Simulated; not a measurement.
All-electron atom: the fermium ion Fm65+ in [Ar] 3d10 4s2 4p5.

All-electron calculation, non-relativistic Kohn-Sham, LB94 model potential, spin-polarised, spherical densities, point nucleus; open shells are filled with parallel spins first (spin-orbit coupling, left out, can overturn this in heavy ions); relativity is left out, which matters for an element this heavy. Program: a radial shooting solver on a logarithmic mesh with Libxc functionals.

Energy parts (hartree):
| part | energy |
|---|---|
| kinetic | 27675.9475 |
| electron-nucleus | -59546.9902 |
| Hartree | 4552.4761 |
(The LB94 potential has no energy functional, so no total or exchange-correlation energy is given.)

Orbitals (lengths in bohr, moments of r in powers of bohr):
orbital  occ.  eigenvalue (hartree)       <r^4>
1s up       1             -4547.201   2.333e-07
1s down     1             -4547.198   2.333e-07
2s up       1             -923.4579  0.00003564
2s down     1             -923.4306  0.00003564
2p up       3             -901.2075  0.00002194
2p down     3             -901.1580  0.00002194
3s up       1             -340.7009    0.001020
3s down     1             -340.6931    0.001021
3p up       3             -330.0227   0.0008695
3p down     3             -330.0048   0.0008701
3d up       5             -310.5166   0.0005340
3d down     5             -310.4972   0.0005343
4s up       1             -172.3567     0.01255
4s down     1             -172.2486     0.01254
4p up       3             -167.4515     0.01196
4p down     2             -167.3560     0.01194

The highest occupied level is 4p down at -4554.0 eV. Spin moment in Bohr magnetons: 1. The electron density at the nucleus is 7.252e+05 e/bohr^3. For comparison, the ionisation energy in NIST's Atomic Spectra Database is 4670 eV (theoretical). In exact Kohn-Sham theory the highest level is minus the ionisation energy, but local and semilocal functionals leave it too shallow, through self-interaction and a potential that decays too fast; potentials with the right tail come closer. The spin density at the nucleus is -2.367 e/bohr^3 (1s -3.790, 2s 3.769, 3s 5.640, 4s -7.986). The density falls to 0.001 e/bohr^3 at r = 0.75 bohr. Summed over all electrons, <r^2> = 1.061 bohr^2, which gives a Langevin (diamagnetic) susceptibility term of -0.84 x 10^-6 cm^3/mol.

Cost: the calculation behind this took 0.12 s of wall time on one thread (processor not recorded).
